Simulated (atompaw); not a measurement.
# Building the PAW (atompaw) potential for Np (Z = 93) (PBE, scalar-relativistic).

```json
{
  "Element": "neptunium (Np)",
  "Generator": "atompaw 4.2.0.5",
  "Type": "PAW",
  "Functional": "PBE",
  "Relativity": "scalar-relativistic",
  "Frozen core": "[Xe] 4f14 5d10",
  "Valence charge": "15",
  "Reference configuration": "5f4 6s2 6p6 6d1 7s1.75 7p0 (charge +0.25)",
  "Partial waves": "6s (bound): rc 1.75 bohr; 7s (bound): rc 3.00 bohr; 6p (bound): rc 2.10 bohr; 7p (bound, empty): rc 2.50 bohr; 6d (bound): rc 3.00 bohr; 6d channel at 2.85 Ry: rc 3.00 bohr; 5f (bound): rc 3.00 bohr; 5f channel at 0.05 Ry: rc 3.00 bohr",
  "Local potential": "ultrasoft scheme with l = 4 at -0.5 Ry, radius 2.30 bohr",
  "Core correction": "smooth core density matched at 2.25 bohr",
  "Augmentation charge": "sinc compensation charge, radius 2.25 bohr; PAW radius 3.00 bohr; waves and projectors: custom rrkj vanderbiltortho"
}
```

What the tests gave:

- Cutoffs needed: 18 Ry and 30 Ry (the cutoffs (Ry, on a coarse ladder) from which the occupation-weighted sum of valence levels, in a spherical-Bessel basis at the reference potential, stays within 10 and 1 mRy of its value at 400 Ry)
- Ghost test: no extra level below or beside the all-electron valence levels (s, p, d, f tested) (spherical-Bessel basis up to 400 Ry, 20 bohr box)
- Lowest eigenvalue of the overlap operator: 0.22 (p channel)
- Overlap eigenvalues printed by atompaw (projector basis): 0.211, 0.32, 1.86, 4.48, 15.5, 36.8, 47.7, 2.47e+04
- Share of each valence orbital outside the PAW sphere: 6s 0 %, 7s 75 %, 6p 4 %, 7p 94 %, 6d 46 %, 5f 3 %

Generation and tests took about 14 s on one core of a shared server CPU.
